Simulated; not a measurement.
Kinetic energies: the exact non-interacting value of the Kohn-Sham orbitals and orbital-free approximations, as 100 (|E| - |E exact|)/|E exact|, negative where the magnitude is too small. Species: Eu+ [Xe] 4f7 6s1; Yb [Xe] 4f14 6s2; Mg2+ [Ne]; Ra [Rn] 7s2. All-electron calculation, non-relativistic Kohn-Sham, PBE, spin-polarised, spherical densities, point nucleus. Program: a radial shooting solver on a logarithmic mesh with Libxc functionals. Every spin shell is full or empty, so the densities are truly spherical. Functionals are evaluated on that one density, not self-consistently.

exact (hartree): Eu+ 10423.1; Yb 13391.6; Mg2+ 198.777; Ra 23093.3
Thomas-Fermi: Eu+ -5.01; Yb -4.89; Mg2+ -7.91; Ra -4.46
TF + vW: Eu+ +33.48; Yb +32.19; Mg2+ +58.72; Ra +29.82
TF + vW/9: Eu+ -0.74; Yb -0.77; Mg2+ -0.50; Ra -0.65
LC94: Eu+ -0.01; Yb -0.05; Mg2+ +0.10; Ra +0.04
APBEK: Eu+ +0.03; Yb -0.02; Mg2+ +0.23; Ra +0.06
Thakkar: Eu+ -0.73; Yb -0.81; Mg2+ -0.01; Ra -0.79
Pearson: Eu+ -0.93; Yb -0.94; Mg2+ -1.98; Ra -0.79
LKT: Eu+ +17.48; Yb +16.70; Mg2+ +34.48; Ra +15.36
PG1: Eu+ +13.66; Yb +13.02; Mg2+ +28.25; Ra +11.96

Timing: 4 timed runs behind this needed 0.08 to 0.24 s of wall time each, on one thread (processor not recorded).
